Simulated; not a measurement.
`[CH3][Zn][Br]` + H–F → `[F][Zn][Br]` + CH₄ at 700 K and 1 bar (ligand exchange at a Zn–C bond).

Calculated with an electronic-structure code (gas phase, PBE0-D4/def2-TZVP geometries, no zero-point term in ΔE). CCSD(T)/CBS is the MP2 limit (def2-TZVPP, def2-QZVPP) plus CCSD(T) − MP2 in def2-TZVPP, frozen cores. This one scheme is used for every species. For Br outer-core shells are correlated without core-valence functions, which leaves a few kJ/mol of doubt a bond. Scalar relativity is left out up to krypton.

| species | CCSD(T)/CBS energy (Eh) | H − E (kJ/mol) | S (J/(mol·K)) |
| --- | --- | --- | --- |
| `[CH3][Zn][Br]` | -4391.61974 | 144.9 | 372.5 |
| H–F | -100.39570 | 45.2 | 198.5 |
| `[F][Zn][Br]` | -4451.58211 | 44.8 | 332.5 |
| CH₄ | -40.46206 | 145.9 | 224.0 |

H − E and S are ideal-gas, rigid-rotor, harmonic terms from PBE0-D4/def2-TZVP. 1 Eh = 2625.50 kJ/mol, R = 8.31446 J/(mol·K).

Q: By hand: ΔE, ΔH, ΔS and ΔG.

A: ΔE = (-4451.58211) + (-40.46206) − (-4391.61974) − (-100.39570) = -0.02873 Eh = -75.4 kJ/mol. Δ(H − E) = 44.8 + 145.9 − 144.9 − 45.2 = 0.6, so ΔH = -74.8 kJ/mol. ΔS = 332.5 + 224.0 − 372.5 − 198.5 = -14.5 J/(mol·K). ΔG = -74.8 − 700 × (-14.5)/1000 = -64.6 kJ/mol.

Q: By hand: the equilibrium constant, and the temperature at which ΔG would vanish if ΔH and ΔS stayed fixed.

A: log₁₀ K = −ΔG/(RT ln 10) = 4.8. ΔG = 0 at ΔH/ΔS = 5159 K, far beyond where these terms or the molecules hold.

The number of gas molecules stays the same, so ΔS is small and ΔH decides. A doubt of 5 kJ/mol in ΔE shifts log₁₀ K by 0.4 here. These are equilibria of isolated gas molecules and say nothing of rates. Largest T1 diagnostic: 0.014 (customary marks: 0.02 for closed shells, 0.045 for open ones).

Wall times of runs on species here (2 to 6 atoms): CCSD(T)/def2-TZVPP single point (2 runs), 0.25 to 0.55 s each on 2 threads; PBE0-D4/def2-TZVPP single point (4 runs), 0.15 to 1.9 s each on 2 to 4 threads; PBE0-D4/def2-TZVP relaxation (4 runs), 0.76 to 9 s each on 2 to 4 threads; PBE0-D4/def2-TZVP vibrational analysis (4 runs), 1.2 to 59 s each on 2 to 4 threads. The processor was Arm Neoverse V1 (where recorded). Some hosts were shared, so the times are rough. The program was a development build.
